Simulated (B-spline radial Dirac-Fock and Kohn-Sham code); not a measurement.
How the binding energies of U⁴⁵⁺ add up

System: U⁴⁵⁺, configuration 1s2 2s2 2p6 3s2 3p6 3d10 4s2 4p6 4d10 4f1; nuclear rms radius 5.8571 fm (A = 238).

Calculated with a radial B-spline solver, using ΔSCF Dirac-Fock with Breit, self-energy and vacuum polarisation, finite nucleus, configuration average. The model has no electron correlation. Energies are counted from the vacuum level.

All terms are in eV, carry their sign (relaxation lowers the binding energy) and add up to the binding energy; ⟨r⟩ is the mean radius of the orbital in the initial state.

```tsv
subshell	−ε (Koopmans)	relaxation	Breit	self-energy	vacuum polarisation	binding energy	⟨r⟩ (bohr)
K (1s)	118461.5	-75.32	-480.80	-341.32	85.16	117649.2	0.014
L1 (2s)	23958.0	-33.97	-60.81	-55.78	13.40	23820.8	0.057
L2 (2p1/2)	23147.7	-39.66	-99.88	-4.89	1.57	23004.8	0.046
L3 (2p3/2)	19317.0	-33.75	-54.07	-5.13	-0.39	19223.7	0.056
M1 (3s)	7613.9	-10.96	-12.84	-13.31	3.18	7580.0	0.146
M2 (3p1/2)	7249.9	-12.18	-21.01	-1.53	0.42	7215.6	0.137
M3 (3p3/2)	6344.4	-10.06	-10.95	-1.42	-0.12	6321.9	0.155
M4 (3d3/2)	5776.2	-12.66	-9.39	0.81	-0.14	5754.9	0.134
M5 (3d5/2)	5593.9	-11.88	-6.40	0.35	-0.13	5575.9	0.139
N1 (4s)	3272.0	-2.00	-3.85	-4.07	0.98	3263.1	0.303
N2 (4p1/2)	3105.8	-2.15	-6.16	-0.45	0.13	3097.2	0.299
N3 (4p3/2)	2828.4	-1.71	-3.10	-0.43	-0.04	2823.1	0.327
N4 (4d3/2)	2564.6	-1.95	-2.53	0.23	-0.04	2560.3	0.316
N5 (4d5/2)	2509.8	-1.77	-1.65	0.09	-0.04	2506.4	0.324
N6,7 (4f)	2208.0	-2.18	-0.37	0.18	-0.03	2205.7	0.299
```

For the deepest level, K (1s), the Breit terms make up -0.409 % of the binding energy, QED -0.218 % and orbital relaxation -0.064 %.

Spin-orbit splittings: 2p 3781.1 eV, 3p 893.7 eV, 3d 179.0 eV, 4p 274.1 eV, 4d 53.86 eV.

Going to the tabulated ground configuration of the next ion removes an electron from N6,7 (4f), computed at 2205.7 eV. NIST lists 2220 ± 110 eV as the ionisation energy of this species (theoretical), +14.35 eV from the computed value, within the stated uncertainty.
